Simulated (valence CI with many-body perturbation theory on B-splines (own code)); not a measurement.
Ac LVIII: fill in the table

Calculated by relativistic CI+MBPT: four valence electrons over a frozen Dirac-Fock core [Ar] 3d10, radial functions for each j: 11 s, 11 p, 10 d, 8 f, 5 g, 2 h, with the one-electron correlation potential Σ1 (screened to all orders), the two-electron term Σ2, the three-electron term Σ3, Breit, model QED; selected single and double excitations, second order for the rest, scaled by the run's own slope (own B-spline code, finite nucleus).

The last digits are not significant, and no measured levels were compared; by estimate large intervals hold to a few tenths of a per cent, small ones and those within an open d or f shell to about a per cent. Among the levels kept, up to 450 cm⁻¹ of a level comes from second order outside the variational space, and about a tenth of that is noise between levels of different J, which matters for small intervals.

```tsv
Level	E (eV)
(4s^2 4p1/2^2) J=0	0.00
(4s^2 4p1/2 4p3/2) J=1	?
(4s^2 4p1/2 4p3/2) J=2	259.72
(4s 4p1/2^2 4p3/2) J=2	?
(4s 4p1/2^2 4p3/2) J=1	410.77
(4s^2 4p1/2 4d3/2) J=2	461.11
(4s^2 4p1/2 4d3/2) J=1	485.96
(4s^2 4p3/2^2) J=2	518.21
(4s^2 4p1/2 4d5/2) J=2	527.44
(4s^2 4p1/2 4d5/2) J=3	528.69
(4s^2 4p3/2^2) J=0	530.18
(4s 4p1/2^2 4d3/2) J=1	?
(4s 4p1/2^2 4d3/2) J=2	?
(4s 4p1/2 4p3/2^2) J=2 [a]	640.63
(4s 4p1/2 4p3/2^2) J=3	652.42
(4s 4p1/2 4p3/2^2) J=0	659.85
(4s 4p1/2^2 4d5/2) J=3	?
(4s 4p1/2 4p3/2^2) J=1 [a]	669.91
(4s 4p1/2 4p3/2^2) J=2 [b]	?
(4s 4p1/2 4p3/2^2) J=1 [b]	673.67
```

Levels are named by their leading jj configuration (3d3/2^4 stands for four electrons in 3d with j = 3/2), which in mixed levels can hold well under half, so a name can repeat and another be missing. Letters in brackets count levels of one name in rising energy.

Problem. The levels stand in rising order. What does the calculation give for the missing energies?

Solution. (4s^2 4p1/2 4p3/2) J=1 254.20; (4s 4p1/2^2 4p3/2) J=2 391.86; (4s 4p1/2^2 4d3/2) J=1 600.37; (4s 4p1/2^2 4d3/2) J=2 605.47; (4s 4p1/2^2 4d5/2) J=3 663.24; (4s 4p1/2 4p3/2^2) J=2 [b] 671.77.

The run behind this took 2.3 min on one thread of Arm Neoverse V2. The host was shared with other jobs, which can slow a run.
